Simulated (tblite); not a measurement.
Parent: `[CH3:1][CH2:2][c:3]1[n:4][o:5][cH:6][c:7]1[O:8][SiH3:9]` with C1–C2–C3–N4 -115°, C6–C7–O8–Si9 -1°, C5H9NO2Si.

The geometries are computed with GFN2-xTB (gas phase). One conformer each, not checked by frequencies here.

```json
{"coordinate of the parent": "C1–C2", "value": "1.529 Å"}
{"coordinate of the parent": "C2–C3", "value": "1.486 Å"}
{"coordinate of the parent": "C3–N4", "value": "1.305 Å"}
{"coordinate of the parent": "N4–O5", "value": "1.351 Å"}
{"coordinate of the parent": "O5–C6", "value": "1.342 Å"}
{"coordinate of the parent": "C6–C7", "value": "1.365 Å"}
{"coordinate of the parent": "C7–O8", "value": "1.337 Å"}
{"coordinate of the parent": "O8–Si9", "value": "1.631 Å"}
{"coordinate of the parent": "C3–C7", "value": "1.431 Å"}
{"coordinate of the parent": "C1–C2–C3", "value": "110.8°"}
{"coordinate of the parent": "C2–C3–N4", "value": "123.2°"}
{"coordinate of the parent": "C2–C3–C7", "value": "127.3°"}
{"coordinate of the parent": "N4–C3–C7", "value": "109.5°"}
{"coordinate of the parent": "C3–N4–O5", "value": "108.3°"}
{"coordinate of the parent": "N4–O5–C6", "value": "109.2°"}
{"coordinate of the parent": "O5–C6–C7", "value": "109.2°"}
{"coordinate of the parent": "C6–C7–O8", "value": "130.5°"}
{"coordinate of the parent": "C3–C7–C6", "value": "103.8°"}
{"coordinate of the parent": "C3–C7–O8", "value": "125.7°"}
{"coordinate of the parent": "C7–O8–Si9", "value": "131.5°"}
```

Task: How does the shared frame change in `[CH2:1]=[CH:2][c:3]1[n:4][o:5][cH:6][c:7]1[O:8][SiH3:9]` with C1–C2–C3–N4 0°, C6–C7–O8–Si9 0°, C5H7NO2Si? Atoms pair as C1 = C1, C2 = C2, C3 = C3, N4 = N4, O5 = O5, C6 = C6, C7 = C7, O8 = O8, Si9 = Si9 (parent first).

Result: 
```json
{"parent": "C1–C2", "relative": "C1=C2", "value in the relative": "1.327 Å", "change": "-0.202"}
{"parent": "C2–C3", "relative": "C2–C3", "value in the relative": "1.446 Å", "change": "-0.040"}
{"parent": "C3–N4", "relative": "C3–N4", "value in the relative": "1.313 Å", "change": "+0.008"}
{"parent": "N4–O5", "relative": "N4–O5", "value in the relative": "1.347 Å", "change": "-0.004"}
{"parent": "O5–C6", "relative": "O5–C6", "value in the relative": "1.342 Å", "change": "0.000"}
{"parent": "C6–C7", "relative": "C6–C7", "value in the relative": "1.365 Å", "change": "0.000"}
{"parent": "C7–O8", "relative": "C7–O8", "value in the relative": "1.334 Å", "change": "-0.003"}
{"parent": "O8–Si9", "relative": "O8–Si9", "value in the relative": "1.633 Å", "change": "+0.002"}
{"parent": "C3–C7", "relative": "C3–C7", "value in the relative": "1.435 Å", "change": "+0.004"}
{"parent": "C1–C2–C3", "relative": "C1–C2–C3", "value in the relative": "123.7°", "change": "+12.9"}
{"parent": "C2–C3–N4", "relative": "C2–C3–N4", "value in the relative": "124.7°", "change": "+1.5"}
{"parent": "C2–C3–C7", "relative": "C2–C3–C7", "value in the relative": "126.0°", "change": "-1.3"}
{"parent": "N4–C3–C7", "relative": "N4–C3–C7", "value in the relative": "109.3°", "change": "-0.2"}
{"parent": "C3–N4–O5", "relative": "C3–N4–O5", "value in the relative": "108.1°", "change": "-0.2"}
{"parent": "N4–O5–C6", "relative": "N4–O5–C6", "value in the relative": "109.5°", "change": "+0.3"}
{"parent": "O5–C6–C7", "relative": "O5–C6–C7", "value in the relative": "109.2°", "change": "0.0"}
{"parent": "C6–C7–O8", "relative": "C6–C7–O8", "value in the relative": "130.6°", "change": "+0.1"}
{"parent": "C3–C7–C6", "relative": "C3–C7–C6", "value in the relative": "103.8°", "change": "0.0"}
{"parent": "C3–C7–O8", "relative": "C3–C7–O8", "value in the relative": "125.6°", "change": "-0.1"}
{"parent": "C7–O8–Si9", "relative": "C7–O8–Si9", "value in the relative": "131.5°", "change": "0.0"}
```

Of the parent's bonds, C1–C2 changes most (-0.202 Å). Point group C1 → Cs.

Task: How does the shared frame change in `[OH:1][CH2:2][CH2:3][c:4]1[n:5][o:6][cH:7][c:8]1[O:9][SiH3:10]` with H–O1–C2–C3 -52°, O1–C2–C3–C4 68°, C2–C3–C4–N5 -46°, C7–C8–O9–Si10 5°, C5H9NO3Si? Atoms pair as C1 = C2, C2 = C3, C3 = C4, N4 = N5, O5 = O6, C6 = C7, C7 = C8, O8 = O9, Si9 = Si10 (parent first).

Result: 
```tsv
parent	relative	value in the relative	change
C1–C2	C2–C3	1.537 Å	+0.008
C2–C3	C3–C4	1.487 Å	+0.001
C3–N4	C4–N5	1.308 Å	+0.003
N4–O5	N5–O6	1.352 Å	+0.001
O5–C6	O6–C7	1.341 Å	-0.001
C6–C7	C7–C8	1.367 Å	+0.002
C7–O8	C8–O9	1.334 Å	-0.003
O8–Si9	O9–Si10	1.634 Å	+0.003
C3–C7	C4–C8	1.429 Å	-0.002
C1–C2–C3	C2–C3–C4	111.0°	+0.2
C2–C3–N4	C3–C4–N5	123.5°	+0.3
C2–C3–C7	C3–C4–C8	127.1°	-0.2
N4–C3–C7	N5–C4–C8	109.4°	-0.1
C3–N4–O5	C4–N5–O6	108.3°	0.0
N4–O5–C6	N5–O6–C7	109.1°	-0.1
O5–C6–C7	O6–C7–C8	109.3°	+0.1
C6–C7–O8	C7–C8–O9	130.9°	+0.4
C3–C7–C6	C4–C8–C7	103.9°	+0.1
C3–C7–O8	C4–C8–O9	125.2°	-0.5
C7–O8–Si9	C8–O9–Si10	131.2°	-0.3
```

Of the parent's bonds, C1–C2 changes most (+0.008 Å). Bonds of the relative outside the shared frame: O1–C2 1.398 Å. Point group C1 → C1.

Task: How does the shared frame change in `[SiH3:1][CH2:2][c:3]1[n:4][o:5][cH:6][c:7]1[O:8][SiH3:9]` with Si1–C2–C3–N4 104°, C6–C7–O8–Si9 1°, C4H9NO2Si2? Atoms pair as C2 = C2, C3 = C3, N4 = N4, O5 = O5, C6 = C6, C7 = C7, O8 = O8, Si9 = Si9 (parent first).

Result: 
```tsv
parent	relative	value in the relative	change
C2–C3	C2–C3	1.471 Å	-0.015
C3–N4	C3–N4	1.306 Å	+0.001
N4–O5	N4–O5	1.357 Å	+0.006
O5–C6	O5–C6	1.343 Å	+0.001
C6–C7	C6–C7	1.363 Å	-0.002
C7–O8	C7–O8	1.338 Å	+0.001
O8–Si9	O8–Si9	1.630 Å	-0.001
C3–C7	C3–C7	1.432 Å	+0.001
C2–C3–N4	C2–C3–N4	124.0°	+0.8
C2–C3–C7	C2–C3–C7	126.5°	-0.8
N4–C3–C7	N4–C3–C7	109.5°	0.0
C3–N4–O5	C3–N4–O5	108.1°	-0.2
N4–O5–C6	N4–O5–C6	109.1°	-0.1
O5–C6–C7	O5–C6–C7	109.3°	+0.1
C6–C7–O8	C6–C7–O8	131.0°	+0.5
C3–C7–C6	C3–C7–C6	104.0°	+0.2
C3–C7–O8	C3–C7–O8	125.0°	-0.7
C7–O8–Si9	C7–O8–Si9	131.4°	-0.1
```

Of the parent's bonds, C2–C3 changes most (-0.015 Å). Bonds of the relative outside the shared frame: Si1–C2 1.913 Å. Point group C1 → C1.

Task: How does the shared frame change in `[CH3:1][SiH2:2][c:3]1[n:4][o:5][cH:6][c:7]1[O:8][SiH3:9]` with C1–Si2–C3–N4 0°, C6–C7–O8–Si9 0°, C4H9NO2Si2? Atoms pair as C3 = C3, N4 = N4, O5 = O5, C6 = C6, C7 = C7, O8 = O8, Si9 = Si9 (parent first).

Result: 
| parent | relative | value in the relative | change |
| --- | --- | --- | --- |
| C3–N4 | C3–N4 | 1.305 Å | 0.000 |
| N4–O5 | N4–O5 | 1.355 Å | +0.004 |
| O5–C6 | O5–C6 | 1.342 Å | 0.000 |
| C6–C7 | C6–C7 | 1.366 Å | +0.001 |
| C7–O8 | C7–O8 | 1.336 Å | -0.001 |
| O8–Si9 | O8–Si9 | 1.631 Å | 0.000 |
| C3–C7 | C3–C7 | 1.426 Å | -0.005 |
| N4–C3–C7 | N4–C3–C7 | 109.1° | -0.4 |
| C3–N4–O5 | C3–N4–O5 | 108.6° | +0.3 |
| N4–O5–C6 | N4–O5–C6 | 108.9° | -0.3 |
| O5–C6–C7 | O5–C6–C7 | 109.0° | -0.2 |
| C6–C7–O8 | C6–C7–O8 | 130.7° | +0.2 |
| C3–C7–C6 | C3–C7–C6 | 104.4° | +0.6 |
| C3–C7–O8 | C3–C7–O8 | 124.9° | -0.8 |
| C7–O8–Si9 | C7–O8–Si9 | 131.0° | -0.5 |

Of the parent's bonds, N4–O5 and C3–C7 change most and about equally (-0.005 to +0.004 Å). Bonds of the relative outside the shared frame: C1–Si2 1.891, Si2–C3 1.881 Å. Point group C1 → Cs.

Cost: 5 timed runs behind this (GFN2-xTB geometry optimisation; inputs of 16 to 19 atoms) took 0.63 to 2.2 s of wall time each (median 0.83 s), on one thread of Arm Neoverse N1. The hosts were shared with other jobs.
